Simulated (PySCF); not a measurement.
Theory: PBE0/pcSseg-1 in PySCF (dipole) on a GFN2-xTB geometry, gas phase. One conformer each; commonest isotopes, rigid rotors.

Species:
1. `[CH3:1]/[CH:2]=[CH:3]\[CH:4]=[CH:5]\[C:6]#[C:7][CH2:8][NH2:9]` with C2–C3–C4–C5 180°, C7–C8–N9–H -59° and 59°
2. `[CH2:1]=[C:2]([CH3:3])[C:4](=[CH2:5])[C:6](=[CH2:7])[CH2:8][CH2:9][F:10]` with C1–C2–C4–C5 152°, C2–C4–C6–C7 -48°, C4–C6–C8–C9 -64°, C6–C8–C9–F10 175°
3. `[SiH3:1][Si:2]([SiH3:3])([SiH3:4])[CH:5]1[CH2:6][CH2:7][CH2:8]1` with Si2–C5–C6–C7 -107°, C5–C6–C7–C8 -11°, C6–C7–C8–C5 11°, Si2–C5–C8–C7 107°
4. `[CH3:1][CH:2]([CH3:3])[c:4]1[cH:5][cH:6][cH:7][cH:8][n:9]1` with C1–C2–C4–C5 119°

Rotational constants (MHz) and dipole components (D):

```csv
set,A,B,C,μa,μb,μc
P,4623,474.3,445.1,1.62,0.34,0.36
Q,2065,743.0,714.1,1.99,0.51,0.01
R,3456,1150,1058,1.06,1.42,0.00
S,964.9,722.0,663.3,1.08,0.00,0.64
```

Problem. Match each set to its species.

Solution. P = 1, Q = 2, R = 4, S = 3.

- 1 (set P): mass 121.1 u, 9 heavy atoms, longest extent 9.1 Å, C1, near-prolate asymmetric top, Ia, Ib, Ic = 109.3, 1065.5, 1135.3 u·Å².
- 2 (set Q): mass 140.1 u, 10 heavy atoms, longest extent 7.3 Å, C1, near-prolate asymmetric top, Ia, Ib, Ic = 244.8, 680.2, 707.7 u·Å².
- 3 (set S): mass 176.0 u, 8 heavy atoms, longest extent 7.3 Å, Cs, asymmetric top, Ia, Ib, Ic = 523.8, 699.9, 762.0 u·Å².
- 4 (set R): mass 121.1 u, 9 heavy atoms, longest extent 7.0 Å, Cs, near-prolate asymmetric top, Ia, Ib, Ic = 146.2, 439.3, 477.8 u·Å².

Each constant is 505379 MHz·u·Å² over a principal moment. Point groups hold within 0.08 Å; constants that symmetry makes equal can differ a little in the computed geometry, and forbidden dipole components can keep a residue. No structure here is proved a minimum.

Timing: 4 timed runs behind this (PBE0/pcSseg-1 NMR shielding; inputs of 20 to 24 atoms) took 38 s to 2.4 min of wall time each, on one thread of Arm Neoverse V1 or Intel Xeon at 2.5 GHz (where recorded). Some hosts were shared, so the times are rough.
